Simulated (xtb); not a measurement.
xtb input (GFN-FF):

```bash
xtb mol.xyz --gfnff --opt tight --chrg 0 --uhf 0
```
mol.xyz:
```
11

C     -1.93431127     0.08716731     0.35535192
C     -0.75443489     0.35236595    -0.56730188
C      0.56497054    -0.08049930     0.01824541
O      0.73112130    -0.58792262     1.09619992
O      1.59147201     0.17115359    -0.83087295
H     -1.81802030     0.61626239     1.30089247
H     -2.02155811    -0.97488479     0.58326737
H     -2.86220530     0.41703101    -0.11285936
H     -0.86969000    -0.16159067    -1.52561461
H     -0.66814695     1.41396254    -0.81502257
H      2.40152788    -0.13083210    -0.39105182
```

Output:

```
           -------------------------------------------------
          |                Calculation Setup                |
           -------------------------------------------------

          ==================== Thresholds ====================
          CN  :   150.00000
          rep :   500.00000
          disp:  2500.00000
          HB1 :   250.00000
          HB2 :   450.00000

          Pauling EN used:
          Z : 1  EN :  2.20
          Z : 6  EN :  2.55
          Z : 8  EN :  3.44
          electric field strengths (au): 0.000

           -------------------------------------------------
          |           Force Field Initialization            |
           -------------------------------------------------

          distances ...
          ----------------------------------------
          generating topology and atomic info file ...
          pair mat ...
          computing topology distances matrix with Floyd-Warshall algo ...
          making topology EEQ charges ...
          #fragments for EEQ constrain: 1
          ----------------------------------------
          generating topology and atomic info file ...
          pair mat ...
          computing topology distances matrix with Floyd-Warshall algo ...
          making topology EEQ charges ...
          #fragments for EEQ constrain: 1
          rings ...
          # BATM   52
          # H in HB   6
          doing iterative Hueckel for 1 subsystem(s) ...

  atom   neighbors  erfCN metchar sp-hybrid imet pi  qest     coordinates
    1  C       4    3.49   0.00         3    0    0  -0.058   -3.655319    0.164722    0.671518
    2  C       4    3.49   0.00         3    0    0  -0.033   -1.425675    0.665875   -1.072045
    3  C       3    2.79   0.00         2    0    1   0.231    1.067640   -0.152122    0.034479
    4  O       1    0.98   0.00         2    0    1  -0.368    1.381619   -1.111013    2.071518
    5  O       2    1.92   0.00         3    0    1  -0.412    3.007446    0.323433   -1.570122
    6  H       1    0.97   0.00         0    0    0   0.074   -3.435560    1.164567    2.458330
    7  H       1    0.97   0.00         0    0    0   0.074   -3.820191   -1.842265    1.102216
    8  H       1    0.97   0.00         0    0    0   0.074   -5.408784    0.788074   -0.213273
    9  H       1    0.97   0.00         0    0    0   0.078   -1.643476   -0.305362   -2.882994
   10  H       1    0.97   0.00         0    0    0   0.078   -1.262615    2.672002   -1.540169
   11  H       1    0.97   0.01         0    0    0   0.261    4.538230   -0.247237   -0.738981

          #atoms :   11
          #bonds :   10
          #angl  :   16
          #tors  :   18
          #nmol  :   1
          #optfrag :   1
           -------------------------------------------------
          |                   G F N - F F                   |
[...]
C            0.55990119831103       -0.05739444527750       -0.03154579816049
O            0.62973273318763       -0.56177817245543        1.06698794326996
O            1.64398262574149        0.15392452081000       -0.80756539303118
H           -1.75827447188645        0.60527910542010        1.30022223048386
H           -1.96104820389525       -0.97989492021453        0.58529108557310
H           -2.87355016983996        0.39199715596447       -0.05413559060776
H           -0.91460865089233       -0.14832751337482       -1.55297984652055
H           -0.71205363743587        1.43513668559769       -0.83881985219675
H            2.41949229214744       -0.16938113170994       -0.31067456062918

 Bond Distances (Angstroems)
 ---------------------------
C1-C2=1.5153         C1-H6=1.0910         C1-H7=1.0910         C1-H8=1.0915         C2-C1=1.5153         C2-C3=1.5019
C2-H9=1.0952         C2-H10=1.0952        C3-C2=1.5019         C3-O4=1.2108         C3-O5=1.3498         O4-C3=1.2108
O5-C3=1.3498         O5-H11=0.9761        H6-C1=1.0910         H7-C1=1.0910         H8-C1=1.0915         H9-C2=1.0952
H10-C2=1.0952        H11-O5=0.9761
 C  H  Rav=1.0928 sigma=0.0020  Rmin=1.0910  Rmax=1.0952     5
 C  C  Rav=1.5086 sigma=0.0067  Rmin=1.5019  Rmax=1.5153     2
 O  H  Rav=0.9761 sigma=0.0000  Rmin=0.9761  Rmax=0.9761     1
 O  C  Rav=1.2803 sigma=0.0695  Rmin=1.2108  Rmax=1.3498     2

 selected bond angles (degree)
 --------------------
H6-C1-C2=110.62                H7-C1-C2=110.62                H7-C1-H6=106.71                H8-C1-C2=112.37
H8-C1-H6=108.15                H8-C1-H7=108.15                C3-C2-C1=112.07                H9-C2-C1=110.83
H9-C2-C3=108.46                H10-C2-C1=110.83               H10-C2-C3=108.46               H10-C2-H9=105.95
O4-C3-C2=120.76                O5-C3-C2=116.52                O5-C3-O4=122.72                H11-O5-C3=107.07

 selected dihedral angles (degree)
 ---------------------------------
C3-C2-C1-H6= 59.01            C3-C2-C1-H7=300.99            C3-C2-C1-H8=180.00            H9-C2-C1-H6=180.34
H9-C2-C1-H7= 62.31            H9-C2-C1-H8=301.32            H10-C2-C1-H6=297.69           H10-C2-C1-H7=179.66
H10-C2-C1-H8= 58.68           O4-C3-C2-C1=  0.00            O4-C3-C2-H9=237.32            O4-C3-C2-H10=122.68
O5-C3-C2-C1=180.00            O5-C3-C2-H9= 57.32            O5-C3-C2-H10=302.68           H11-O5-C3-C2=180.00
H11-O5-C3-O4=  0.00
           -------------------------------------------------
          |                Final Singlepoint                |
           -------------------------------------------------
         :::::::::::::::::::::::::::::::::::::::::::::::::::::
         ::                     SUMMARY                     ::
         :::::::::::::::::::::::::::::::::::::::::::::::::::::
         :: total energy              -1.706123998464 Eh    ::
         :: gradient norm              0.000230941954 Eh/a0 ::
         ::.................................................::
         :: bond energy               -1.677606633507 Eh    ::
         :: angle energy               0.000919097197 Eh    ::
         :: torsion energy             0.001543836539 Eh    ::
         :: repulsion energy           0.113020499860 Eh    ::
         :: electrostat energy        -0.138746980490 Eh    ::
         :: dispersion energy         -0.004088545497 Eh    ::
         :: HB energy                  0.000000000000 Eh    ::
         :: XB energy                  0.000000000000 Eh    ::
         :: bonded atm energy         -0.001165272567 Eh    ::
         :: external energy            0.000000000000 Eh    ::
         :: add. restraining           0.000000000000 Eh    ::
         :: total charge               0.000000000000 e     ::
         :::::::::::::::::::::::::::::::::::::::::::::::::::::

           -------------------------------------------------
          |                Property Printout                |
           -------------------------------------------------

molecular dipole:
                 x           y           z       tot (Debye)
 q only:       -1.076       0.347      -0.465       3.107
           -------------------------------------------------
          |                Geometry Summary                 |
           -------------------------------------------------

      molecular mass/u    :       74.0786620
   center of mass at/Å    :        0.0695739      -0.0085620      -0.0007490
  moments of inertia/u·Å² :        0.4757666E+02   0.1323894E+03   0.1737940E+03
rotational constants/cm⁻¹ :        0.3543257E+00   0.1273337E+00   0.9699776E-01

 * 9 selected distances

     #   Z          #   Z                                           value/Å
Note: The following floating-point exceptions are signalling: IEEE_UNDERFLOW_FLAG IEEE_DENORMAL
normal termination of xtb
     1   6 C        2   6 C                                       1.5153406 (max)
     3   6 C        4   8 O                                       1.2108080
     3   6 C        5   8 O                                       1.3498500
     1   6 C        6   1 H                                       1.0909781
     1   6 C        7   1 H                                       1.0909781
     1   6 C        8   1 H                                       1.0914858
     2   6 C        9   1 H                                       1.0952152
     2   6 C       10   1 H                                       1.0952152
     5   8 O       11   1 H                                       0.9761365 (min)

 * 4 distinct bonds (by element types)

   Z      Z             #   av. dist./Å        max./Å        min./Å
   1 H    6 C           5     1.0927745     1.0952152     1.0909781
   6 C    6 C           1     1.5153406     1.5153406     1.5153406
   1 H    8 O           1     0.9761365     0.9761365     0.9761365
   6 C    8 O           2     1.2803290     1.3498500     1.2108080

optimized geometry written to: xtbopt.xyz

           -------------------------------------------------
          | TOTAL ENERGY               -1.706123998464 Eh   |
          | GRADIENT NORM               0.000230941954 Eh/α |
           -------------------------------------------------
########################################################################
[WARNING] Runtime exception occurred
-1- gfnff_setup: Could not read topology file.
########################################################################

------------------------------------------------------------------------
------------------------------------------------------------------------
 total:
 SCF:
 ANC optimizer:
```
